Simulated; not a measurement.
Ra3+, configuration [Xe] 4f14 5d10 6p5 6d2 (not the ground configuration).

Calculated with a radial shooting solver on a logarithmic mesh with Libxc functionals: scalar-relativistic Kohn-Sham, PBE, spin-unpolarised, spherical densities, finite nucleus; Fermi nuclear charge, rms radius 5.7211 fm.

Energy parts (hartree):
| part | energy |
|---|---|
| total | -24958.2209 |
| kinetic | 28821.9881 |
| electron-nucleus | -62641.9149 |
| Hartree | 9296.6565 |
| exchange-correlation | -434.9506 |

Orbitals (lengths in bohr, moments of r in powers of bohr; r(90%) holds 90 % of the orbital's charge):
orbital  occ.  eigenvalue (hartree)  r(90%)
1s          2             -3827.609  0.0269
2s          2             -704.5306  0.0954
2p          6             -594.1586  0.0922
3s          2             -175.7086   0.232
3p          6             -144.6828   0.241
3d         10             -115.8255   0.226
4s          2             -44.04324   0.492
4p          6             -33.88526   0.533
4d         10             -23.00974   0.569
4f         14             -11.25628   0.605
5s          2             -10.12597    1.03
5p          6              -7.08723    1.17
5d         10              -3.74409    1.44
6p          5              -1.60860    2.74
6d          2              -0.84896    3.84

The highest occupied level is 6d at -23.101 eV. Summed over all electrons, <r^2> = 59.28 bohr^2, which gives a Langevin (diamagnetic) susceptibility term of -46.9 x 10^-6 cm^3/mol. The electron density at the nucleus is 4.846e+06 e/bohr^3 (large components only).

The run behind this took 0.15 s on one thread of Intel Xeon Platinum 8375C. The host was shared with other jobs, which can slow a run.
